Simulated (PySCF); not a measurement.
**Spinor energies of Np⁸⁷⁺ (neptunium, charge +87)**

Start: [He] 2s2 2p2; 2p1/2 filled at m_j = -1/2, +1/2. Calculated with PySCF 2.14 in an uncontracted even-tempered set (16 s from 88 bohr⁻², ratio 2.4; 14 p from 110 bohr⁻², ratio 2.4; 5 d from 370 bohr⁻², ratio 2.6; 4 f from 550 bohr⁻², ratio 2.6): generalised Hartree-Fock with the X2C-1e Hamiltonian and a Gaussian nucleus; one run each with spin-orbit coupling (SO) switched off, then screened by Boettger's factors.

```json
{"spinor shell": "1s1/2", "electrons": "2", "ε, spin-free (eV)": "-130729.0", "ε, screened SO (eV)": "-130538.2", "weight of nominal j (screened SO)": "1.000", "rms radius, screened SO (bohr)": "0.0150"}
{"spinor shell": "2s1/2", "electrons": "2", "ε, spin-free (eV)": "-32459.2", "ε, screened SO (eV)": "-32399.8", "weight of nominal j (screened SO)": "1.000", "rms radius, screened SO (bohr)": "0.0591"}
{"spinor shell": "2p1/2", "electrons": "2", "ε, spin-free (eV)": "-28878.6", "ε, screened SO (eV)": "-31983.1", "weight of nominal j (screened SO)": "1.000", "rms radius, screened SO (bohr)": "0.0491"}
```

```csv
quantity,spin-free,screened SO
E (hartree),-14483.33675,-14715.80026
M_J,0,0
⟨J²⟩,2.000,0.000
⟨L²⟩,2.000,1.333
⟨S²⟩,2.000,1.333
```

Breit and QED terms are absent; they matter most for the inner s and p1/2 levels.

Densities and radii are taken from the X2C orbitals without a picture-change correction, which distorts them close to the nucleus.

Without spin-orbit coupling the j labels of p, d and f shells carry no meaning; the spin-free column gives the mean over the occupied spinors of each nl shell.

Run times: of two timed runs behind this, the shorter took 3.2 s of wall time and the longer 6.7 s, on one thread of Arm Neoverse V2. The hosts were shared with other jobs. Work shared with other runs, such as the integrals, isn't counted.
